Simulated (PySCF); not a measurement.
Isomers C8H12NP:

A. `Cc1cpcn1C1CCC1`
B. SMILES Cc1cpccc1N(C)C
C. `InChI=1S/C8H12NP/c1-6(2)8-9-4-7(3)5-10-8/h4-6H,1-3H3`
D. SMILES P1=CN=C(C(C)(C)C)C=C1

Spectrum 1. ¹H NMR (400 MHz, computed): δ 9.05 (m, 1H), 8.96 (m, 1H), 7.63 (m, 1H), 2.78 (s, 6H), 2.62 (s, 3H). ¹³C{¹H} NMR (computed): δ 166.7 (CH), 163.1 (CH), 158.7 (C), 143.9 (C), 130.0 (CH), 45.1 (CH3), 23.6 (CH3).

Spectrum 2. ¹H NMR (400 MHz, computed): δ 10.72 (m, 1H), 9.64 (m, 1H), 8.04 (m, 1H), 1.41 (s, 9H). ¹³C{¹H} NMR (computed): δ 191.3 (CH), 174.3 (CH), 172.6 (C), 127.2 (CH), 41.4 (C), 32.3 (CH3).

Spectrum 3. ¹H NMR (400 MHz, computed): δ 9.38 (m, 1H), 8.95 (m, 1H), 3.47 (m, 1H), 2.54 (s, 3H), 1.44 (d, 6H). ¹³C{¹H} NMR (computed): δ 212.2 (C), 176.5 (CH), 153.3 (CH), 135.8 (C), 45.7 (CH), 26.3 (CH3), 24.8 (CH3).

Spectrum 4. ¹H NMR (400 MHz, computed): δ 7.90 (m, 1H), 7.04 (m, 1H), 4.61 (m, 1H), 2.61 (m, 2H), 2.47 (m, 2H), 2.37 (s, 3H), 1.98 (m, 1H), 1.92 (m, 1H). ¹³C{¹H} NMR (computed): δ 154.6 (CH), 140.6 (C), 135.7 (CH), 54.0 (CH), 30.6 (CH2), 18.4 (CH3), 15.1 (CH2).

PySCF calculation with shielding tensors at PBE0/pcSseg-1 (GIAO) and geometry: GFN2-xTB; one averaged value for each set of equivalent atoms, non-relativistic Hamiltonian, in vacuum, a single conformation.

Chemical shifts δ = σref − σ; ¹H and ¹³C against TMS, all at this level. Splittings of carbon signals by F and P are missing where no couplings were computed. Where no couplings were computed, multiplicities follow the n + 1 count of equivalent neighbours, and m marks all less simple cases (inequivalent or close neighbours, rings, F or P nearby). Shifts are as computed. Against solution values, carbons near 30 ppm lie about +3 ppm off and those near 130 ppm about +5 ppm. Of 1211 compounds with measured shifts, 218 miss one by over three times the rms of a fit or turn the order of signals round; such compounds aren't used in these exercises.

Match each spectrum to its structure.

Answers

1–B, 2–D, 3–C, 4–A.

- Spectrum 1 (B): 7 ¹³C signals; δC 158.7 is an aromatic carbon bearing nitrogen; δC 130.0 is an aromatic CH.
- Spectrum 2 (D): 6 ¹³C signals; δC 191.3 is an aromatic CH next to a ring nitrogen; δC 127.2 is an aromatic CH.
- Spectrum 3 (C): 7 ¹³C signals; δC 153.3 is an aromatic CH next to a ring nitrogen; δC 45.7 is an sp3 CH on an aromatic ring.
- Spectrum 4 (A): 7 ¹³C signals; δC 154.6 is an aromatic CH next to a ring nitrogen; δC 135.7 is an aromatic CH.

Cost: 4 timed runs behind this (PBE0/pcSseg-1 NMR shielding; inputs of 22 atoms) took 70 s to 3.5 min of wall time each, on one thread of various Arm Neoverse and Intel Xeon processors (where recorded). Some hosts were shared, so the times are rough.
